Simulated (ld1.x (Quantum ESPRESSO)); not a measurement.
# Scattering properties, RRKJ potential for Ca (Z = 20)

| Property | Result |
| --- | --- |
| Element | Ca |
| Generator | ld1.x (Quantum ESPRESSO) 7.5 |
| Type | norm-conserving RRKJ (Kleinman–Bylander form) |
| Functional | PBEsol |
| Relativity | fully relativistic |
| Frozen core | [Ne] |
| Valence charge | 10 |
| Reference configuration | 3s2 3p6 3d0.5 4s1.5 4p0 |
| Partial waves | 3p (bound): rc 1.20 bohr; 3d (bound): rc 1.70 bohr; 3s (bound): rc 1.75 bohr |
| Local potential | the s channel |
| Core correction | none |
| rho0 | 0.02 |

Open shells are filled in proportion to 2j + 1 (rel_dist='average').

Occupied shells without a wave of their own: 4s. They enter only through the test configuration that unscreens the potential.

The phase is arctan(r·u′/u) with u = r·R(r), unwrapped; energies in Ry, scanned from -5 to 5 Ry. A pole is an energy at which the radial function vanishes at the test radius. The pseudo phase is shifted by a multiple of π to meet the all-electron one at the reference energy, and phase errors are pseudo minus all-electron; the curves can meet again beyond the range given. Levels narrower than the energy grid can be missing from the lists of poles.

Problem. For each channel, where are the poles, and over which energies does the pseudopotential scatter like the atom?

Solution.

```
channel  radius (bohr)  reference energy (Ry)  poles, all-electron  poles, pseudo  unbroken range about the reference energy with phases within 0.05 rad  phase error 1 Ry above the reference energy (rad)
      s           1.91                  -3.34                -2.66          -2.67                                                             below -0.2                                             -0.007
   p1/2           1.91                  -1.97                -1.05          -1.07                                                              below 1.5                                             -0.006
   p3/2           1.91                  -1.94                -1.00          -1.03                                                              below 1.5                                             -0.006
   d3/2           1.91                  -0.08                 1.39           1.35                                                              below 3.9                                             -0.006
   d5/2           1.91                  -0.08                 1.39           1.35                                                              below 3.9                                             -0.006
```

Phases in the p3/2 channel:

```tsv
E (Ry)	all-electron	pseudo
-5.00	1.269	1.266
-4.48	1.232	1.228
-3.96	1.175	1.169
-3.44	1.071	1.064
-2.92	0.823	0.812
-2.40	-0.085	-0.097
-1.88	-1.172	-1.172
-1.36	-1.477	-1.480
-0.84	-1.602	-1.608
-0.32	-1.676	-1.687
0.20	-1.733	-1.750
0.72	-1.786	-1.810
1.24	-1.841	-1.879
1.76	-1.907	-1.970
2.28	-1.995	-2.108
2.80	-2.127	-2.348
3.32	-2.350	-2.814
3.84	-2.759	-3.503
4.36	-3.377	-4.004
4.88	-3.894	-4.261
```

Timing: the run behind this took 1.7 s of wall time on one thread (processor not recorded).
